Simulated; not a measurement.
Reactions of `F[SiH2]O[SiH2][SiH3]`.

Program: an electronic-structure code. Geometries: PBE0-D4/def2-TZVP. ΔE: electronic, gas phase. CCSD(T)/CBS is the MP2 limit (def2-TZVPP, def2-QZVPP) plus CCSD(T) − MP2 in def2-TZVPP, frozen cores. This one scheme is used for every species. DFT in def2-TZVPP. Open shells (•) are unrestricted, without spin–orbit coupling. Each species was taken in one conformer, which may not be the lowest.

```tsv
reaction	CCSD(T)/CBS(def2) (kcal/mol)
`F[SiH2]O[SiH2][SiH3]` + H₂O → `O[SiH2]O[SiH2]F` + SiH₄	-27.7
`F[SiH2]O[SiH2][SiH3]` + `OCF` → `FCO[SiH2]F` + `O[SiH2][SiH3]`	?
`F[SiH2]O[SiH2][SiH3]` + H₂ → `F[SiH2]O[SiH3]` + SiH₄	-6.1
`F[SiH2]O[SiH2][SiH3]` + `OCF` → `FCO[SiH2][SiH3]` + `O[SiH2]F`	5.2
`F[SiH2]O[SiH2][SiH3]` + `O[SiH](O)F` → `O[SiH](F)O[SiH2]F` + `O[SiH2][SiH3]`	0.9
`F[SiH2]O[SiH2][SiH3]` → `[SiH3]`• + `F[SiH2]O[SiH2]`•	80.1
`F[SiH2]O[SiH2][SiH3]` + NH₃ → `N[SiH2]O[SiH2][SiH3]` + H–F	?
`F[SiH2]O[SiH2][SiH3]` + HCl → `F[SiH2]O[SiH2]Cl` + SiH₄	-27.7
`F[SiH2]O[SiH2][SiH3]` + H₂ → `[SiH3]O[SiH2][SiH3]` + H–F	32.1
`F[SiH2]O[SiH2][SiH3]` + `OCS` → `OCS[SiH3]` + `F[SiH2]O[SiH3]`	?
```

Question: Fill in the missing values. (An estimate is asked.)

Answer: the program gave: `F[SiH2]O[SiH2][SiH3]` + `OCF` → `FCO[SiH2]F` + `O[SiH2][SiH3]`: +6.8 kcal/mol; `F[SiH2]O[SiH2][SiH3]` + NH₃ → `N[SiH2]O[SiH2][SiH3]` + H–F: +19.9 kcal/mol; `F[SiH2]O[SiH2][SiH3]` + `OCS` → `OCS[SiH3]` + `F[SiH2]O[SiH3]`: -16.0 kcal/mol.

Largest T1 diagnostic: 0.015, for `[SiH3]`•.

Wall-clock times of runs on species here (2 to 14 atoms): PBE0-D4/def2-TZVPP single point (23 runs), 0.05 to 5 s each on 2 to 4 threads, plus one NVIDIA H100 GPU for one of the runs; PBE0-D4/def2-TZVP vibrational analysis (20 runs), 0.15 s to 3.2 min each on 2 to 4 threads. They ran on various AMD EPYC, Arm Neoverse and Intel Xeon processors (where recorded). Some hosts and some GPUs were shared, and the program was a development build.
